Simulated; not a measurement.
Values are calculated unless marked as measured or tabulated.
Coulomb parameter of the 5f shell of the mendelevium ion Md+ in the model configuration [Rn] 5f11 7s1 7p2, as a second difference U = [E(n + 0.5) + E(n - 0.5) - 2 E(n)] / (0.5)^2 with all orbitals relaxed. "Bare": the charge of the atom changes with n. "Screened": the 7p shell takes up the change at fixed total charge, which measures U(5f,5f) + U(7p,7p) - 2 U(5f,7p). Code: a radial shooting solver on a logarithmic mesh with Libxc functionals. Model: scalar-relativistic Kohn-Sham, LDA (Slater exchange, Perdew-Wang correlation), spin-unpolarised, spherical densities, finite nucleus; Fermi nuclear charge, rms radius 5.89 fm (estimated from 0.836 A^(1/3) + 0.57 fm).

case,configuration,E - E(n) (eV)
start,[Rn] 5f11 7s1 7p2,0.000
bare +0.5,[Rn] 5f11.5 7s1 7p2,-12.577
bare -0.5,[Rn] 5f10.5 7s1 7p2,16.251
screened +0.5,[Rn] 5f11.5 7s1 7p1.5,-9.370
screened -0.5,[Rn] 5f10.5 7s1 7p2.5,11.146

U(bare) = 14.695 eV, U(screened by 7p) = 7.106 eV, against the Slater integral F0(5f,5f) = 24.604 eV with frozen orbitals.

Timing: 5 timed runs behind this took 0.18 to 0.19 s of wall time each (median 0.18 s), on one thread (processor not recorded).
